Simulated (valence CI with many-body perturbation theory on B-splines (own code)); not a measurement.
## Energy levels of Es93+

Method: relativistic CI+MBPT: four valence electrons over a frozen Dirac-Fock core [He], a basis of 11 s, 11 p, 10 d, 8 f, 5 g, 2 h functions for each j, with the one-electron correlation potential Σ1, the two-electron term Σ2, the three-electron term Σ3, Breit, model QED; selected CI, second order for the rest, scaled by the run's own slope (own B-spline code, finite nucleus).

The last digits are not significant, and no measured levels were compared; by estimate large intervals hold to a few tenths of a per cent, small ones and those within an open d or f shell to about a per cent. Among the levels kept, up to 990 cm⁻¹ of a level comes from second order outside the variational space, and about a tenth of that is noise between levels of different J, which matters for small intervals.

Levels 136 to 160 of 160, with energies above the lowest level, (2s^2 2p1/2^2) J=0. "Leading %" is the weight of the configuration and term that name the level; weights of strongly mixed levels are sums over their largest components and can fall short. In the jj column 3d3/2^4 stands for four electrons in 3d with j = 3/2. Lifetimes count E1, E2, E3, M1 and M2 decay at the calculated energies, and are blank where another channel may lead or the interval is too uncertain; long ones can be off by a factor of two.

| No. | Configuration | Term | J | E (× 10³ cm⁻¹) | Leading % | Lifetime | g | Leading jj |
| --- | --- | --- | --- | --- | --- | --- | --- | --- |
| 136 | 2s2p²3d | ³P | 0 | 243360 | 54 | 181 as |  | 2s 2p1/2 2p3/2 3d5/2 (98 %) |
| 137 | 2p³3p | ³D | 3 | 243580 | 40 | 659 as | 1.281 | 2p1/2^2 2p3/2 3p3/2 (81 %) |
| 138 | 2p³3p | ³P | 1 | 243690 | 30 | 587 as | 1.292 | 2p1/2^2 2p3/2 3p3/2 (88 %) |
| 139 | 2s2p²3d | ³F | 4 | 243860 | 47 | 470 as | 1.091 | 2s 2p1/2 2p3/2 3d5/2 (100 %) |
| 140 | 2s2p²4d | ³D | 3 | 243880 | 24 | 371 as | 1.287 | 2s 2p1/2^2 4d5/2 (74 %) |
| 141 | 2s2p²3d | ³D | 3 | 243920 | 23 | 859 as | 1.252 | 2s 2p1/2 2p3/2 3d5/2 (63 %) |
| 142 | 2s2p²3d | ³P | 2 | 243920 | 22 | 248 as | 1.261 | 2p1/2^2 2p3/2 3p3/2 (49 %) |
| 143 | 2s2p²4d | ³D | 2 | 243940 | 22 | 367 as | 1.085 | 2s 2p1/2^2 4d5/2 (88 %) |
| 144 | 2s2p²4f | ³F° | 3 | 243970 | 26 | 1.14 fs | 1.022 | 2s 2p1/2^2 4f5/2 (92 %) |
| 145 | 2s2p²3d | ¹F | 3 | 244020 | 42 | 134 as | 1.054 | 2s 2p1/2 2p3/2 3d5/2 (99 %) |
| 146 | 2s2p²4f | ³F° | 2 | 244020 | 45 | 915 as | 0.669 | 2s 2p1/2^2 4f5/2 (97 %) |
| 147 | 2s2p²3d | ³P | 1 | 244050 | 42 | 194 as | 1.395 | 2s 2p1/2 2p3/2 3d5/2 (99 %) |
| 148 | 2s2p²3d | ³D | 2 | 244090 | 40 | 186 as | 1.095 | 2s 2p1/2 2p3/2 3d5/2 (99 %) |
| 149 | 2s2p²3d | ³P | 2 | 244150 | 19 | 210 as | 1.211 | 2s 2p1/2 2p3/2 3d5/2 (53 %) |
| 150 | 2p³3p | ³P | 0 | 244370 | 66 | 753 as |  | 2p1/2^2 2p3/2 3p3/2 (96 %) |
| 151 | 2p³3d | ³D° | 2 | 244530 | 31 | 990 as | 1.004 | 2p1/2^2 2p3/2 3d3/2 (96 %) |
| 152 | 2p³3d | ³F° | 3 | 244620 | 16 | 1.05 fs | 1.037 | 2p1/2^2 2p3/2 3d3/2 (58 %) |
| 153 | 2s2p²4f | ³F° | 4 | 244640 | 41 | 928 as | 1.228 | 2s 2p1/2^2 4f7/2 (100 %) |
| 154 | 2p³3d | ³D° | 1 | 244660 | 36 | 558 as | 1.029 | 2p1/2^2 2p3/2 3d3/2 (99 %) |
| 155 | 2s2p²4f | ¹F° | 3 | 244680 | 17 | 991 as | 1.020 | 2s 2p1/2^2 4f7/2 (64 %) |
| 156 | 2p³3d | ³P° | 0 | 244750 | 66 | 2.85 fs |  | 2p1/2^2 2p3/2 3d3/2 (99 %) |
| 157 | 2p³3d | ³F° | 4 | 247630 | 52 | 3.05 fs | 1.210 | 2p1/2^2 2p3/2 3d5/2 (99 %) |
| 158 | 2p³3d | ³D° | 2 | 247770 | 33 | 256 as | 1.189 | 2p1/2^2 2p3/2 3d5/2 (99 %) |
| 159 | 2p³3d | ³D° | 3 | 247930 | 49 | 118 as | 1.194 | 2p1/2^2 2p3/2 3d5/2 (99 %) |
| 160 | 2p³3d | ¹P° | 1 | 248120 | 31 | 172 as | 1.093 | 2p1/2^2 2p3/2 3d5/2 (99 %) |

Where two levels of one J and parity lie close, their mixing, g and order are uncertain.

Run time: the run behind this took 1.7 min of wall time on one thread of Arm Neoverse V1. The host was shared with other jobs.
